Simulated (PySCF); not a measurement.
Successive ionisation energies of dubnium

Calculated with PySCF 2.14, two-component X2C-1e (Gaussian nucleus, no Breit or QED terms), each ion in its own even-tempered basis; GMP2 freezes the deep shells of the larger ions and drops the highest virtual spinors; eV.

| ion | configuration | GHF (spin-free) | GHF (screened spin-orbit) | GMP2 (screened spin-orbit) | NIST | kind |
| --- | --- | --- | --- | --- | --- | --- |
| Db⁸³⁺ | [Ar] 3d4 | 11840.3 | 12048.9 | 12049.8 | 12040 ± 190 | theoretical |
| Db⁸⁴⁺ | [Ar] 3d3 | 12054.0 | 12260.6 | 12261.5 | 12250 ± 200 | theoretical |
| Db⁸⁵⁺ | [Ar] 3d2 | 12269.5 | 12493.0 | 12493.0 | 12480 ± 220 | theoretical |
| Db⁸⁶⁺ | [Ar] 3d1 | 12473.1 | 12708.1 | 12708.0 | 12700 ± 240 | theoretical |
| Db⁸⁷⁺ | [Ar] | 13824.1 | 13315.9 | 13317.1 | 13300 ± 250 | theoretical |
| Db⁸⁸⁺ | [Ne] 3s2 3p5 | 14008.9 | 13501.1 | 13502.4 | 13500 ± 300 | theoretical |
| Db⁸⁹⁺ | [Ne] 3s2 3p4 | 14194.6 | 13703.1 | 13704.0 | 13700 ± 300 | theoretical |
| Db⁹⁰⁺ | [Ne] 3s2 3p3 | 14442.4 | 13890.5 | 13891.4 | 13900 ± 300 | theoretical |
| Db⁹¹⁺ | [Ne] 3s2 3p2 | 14630.2 | 16189.9 | 16191.8 | 16200 ± 300 | theoretical |
| Db⁹²⁺ | [Ne] 3s2 3p1 | 14819.5 | 16425.4 | 16425.0 | 16400 ± 400 | theoretical |
| Db⁹³⁺ | [Ne] 3s2 | 16909.1 | 16902.3 | 16906.6 | 16900 ± 400 | theoretical |
| Db⁹⁴⁺ | [Ne] 3s1 | 17128.3 | 17121.4 | 17122.4 | 17100 ± 400 | theoretical |
